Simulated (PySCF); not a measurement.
**Potential energy of ThH along the bond**

Set-up: PySCF, spin-free X2C with a Gaussian nucleus, basis sets Th ANO-RCC-VDZP, H ANO-RCC-VDZP. Energies in eV from Th (6d2 7s2) + H in their ground configurations at the same level. State: doublet, about 0.1 electrons in the 5f shell (Mulliken).

Curves on a restricted Hartree–Fock reference rise too fast on stretching and do not dissociate correctly.

```tsv
R (Å)	ROHF-CCSD
1.830	-2.605
1.911	-2.748
1.972	-2.797
2.033	-2.808
2.094	-2.787
2.175	-2.720
2.277	-2.590
2.399	-2.387
```

Task: Put a parabola through the three lowest points of the ROHF-CCSD curve and estimate Re, k and ωe (reduced mass 1.003 u; 1 eV/Å² = 0.16022 mdyn/Å; ωe = 1302.8·√(k/μ) cm⁻¹).

Result: Through R = 1.972, 2.033, 2.094 Å the second-order coefficient is 4.30 eV/Å², so Re ≈ 2.023 Å, k ≈ 1.38 mdyn/Å and ωe ≈ 1527 cm⁻¹. A polynomial fit of higher order to the unrounded ROHF-CCSD energies gives Re = 2.021 Å, k = 1.41 mdyn/Å, ωe = 1547 cm⁻¹; anharmonicity and rounding make the difference.

The higher-order fit for each curve: ROHF-CCSD: Re = 2.021 Å, ωe = 1547 cm⁻¹, De = 2.81 eV.

Correlated steps freeze 34 core orbitals. Correlated levels converge slowly with the basis: in double zeta they bind strong bonds too weakly, by up to about 1 eV, and carry superposition errors of some tenths. These are scalar-relativistic numbers at best; spin–orbit coupling would shift them, the dissociation energy most. With d or f electrons several states lie close, and the lowest PBE0 determinant need not be the measured ground state.
